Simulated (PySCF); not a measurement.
Here is a job for PySCF.
```python
from pyscf import gto, scf, dft, solvent

mol = gto.M(
    atom='''
C     1.04690000    0.47420000   -0.02310000
C    -0.08440000   -0.53690000   -0.15580000
N    -1.36830000    0.14150000   -0.05070000
H     2.00860000   -0.01540000   -0.15110000
H     0.93950000    1.25090000   -0.77570000
H     1.02360000    0.94200000    0.96030000
H     0.04840000   -1.33170000    0.59900000
H    -0.04560000   -1.00550000   -1.14360000
H    -2.12820000   -0.52960000   -0.10670000
H    -1.44060000    0.61050000    0.84750000
''',
    basis='def2-svp',
    spin=2,
    verbose=4,
)

mf = dft.UKS(mol)
mf.xc = 'b3lyp'
mf.kernel()
```

### Question
What does this run give for the Mulliken (on the basis functions themselves) charges in atom order, number of basis functions, dipole moment, nuclear repulsion energy, total energy?

### Answer

* **Mulliken (on the basis functions themselves) charges in atom order**: C1 0.02, C2 0.14, N3 0.35, H4 0.00, H5 0.01, H6 -0.01, H7 -0.04, H8 -0.02, H9 -0.24, H10 -0.22
* **number of basis functions**: 77
* **dipole moment**: 1.96 D
* **nuclear repulsion energy**: 83.2328 Eh
* **total energy**: -134.837090 Ha

These values belong to a triplet (`spin=2`), an excited state of ethylamine, whose ground state is a closed-shell singlet. So the charges and dipole moment aren't those of the ordinary molecule. Low-lying excited states of saturated amines are diffuse (Rydberg-like), and def2-SVP has no diffuse functions to describe them well. The SCF solution also isn't shown to be the lowest triplet.

### Question
Roughly what does it cost on one core?

### Answer
around 12 core-seconds (rough).
